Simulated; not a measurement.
Values are calculated unless marked as measured or tabulated.
Fm LXXXV, 16 electrons, occupied as [Ne] 3s2 3p4 (the NIST ground configuration).

Level of theory: Dirac Kohn-Sham, PBE, spin-unpolarised, spherical densities, finite nucleus; open shells fill j = l - 1/2 first; Fermi nuclear charge, rms radius 5.89 fm (estimated from 0.836 A^(1/3) + 0.57 fm) (a radial shooting solver on a logarithmic mesh with Libxc functionals).

Energy parts (hartree):
| part | energy |
|---|---|
| total | -25233.2693 |
| kinetic | 34750.6816 |
| electron-nucleus | -61694.6023 |
| Hartree | 1971.2123 |
| exchange-correlation | -260.5609 |

Orbitals (lengths in bohr, moments of r in powers of bohr; <r^-3> diverges for s and p1/2; r(max) is where P^2 peaks):
| orbital | occ. | eigenvalue (hartree) | <1/r> | <r^-3> | r(max) | <r^4> |
|---|---|---|---|---|---|---|
| 1s1/2 | 2 | -5525.463 | 143.5 | - | 0.006921 | 1.240e-07 |
| 2s1/2 | 2 | -1299.395 | 37.37 | - | 0.04237 | 0.00001541 |
| 2p1/2 | 2 | -1271.229 | 37.37 | - | 0.02938 | 8.488e-06 |
| 2p3/2 | 4 | -1052.449 | 25.38 | 49180 | 0.03927 | 0.00001835 |
| 3s1/2 | 2 | -516.2276 | 14.38 | - | 0.1164 | 0.0004417 |
| 3p1/2 | 2 | -505.6412 | 14.31 | - | 0.1066 | 0.0003554 |
| 3p3/2 | 2 | -446.2330 | 11.00 | 14890 | 0.1239 | 0.0005883 |
| 3d3/2 | 0 | -433.2139 | 10.84 | 2744 | 0.09318 | 0.0003311 |
| 3d5/2 | 0 | -420.9214 | 10.23 | 2006 | 0.09767 | 0.0003807 |
| 4s1/2 | 0 | -271.7737 | 7.329 | - | 0.2344 | 0.005107 |

The highest occupied level is 3p3/2 at -12142.6 eV. The density falls to 0.001 e/bohr^3 at r = 0.41 bohr. The electron density at the nucleus is 1.21e+07 e/bohr^3.

Cost: the calculation behind this took 0.06 s of wall time on one thread (processor not recorded).
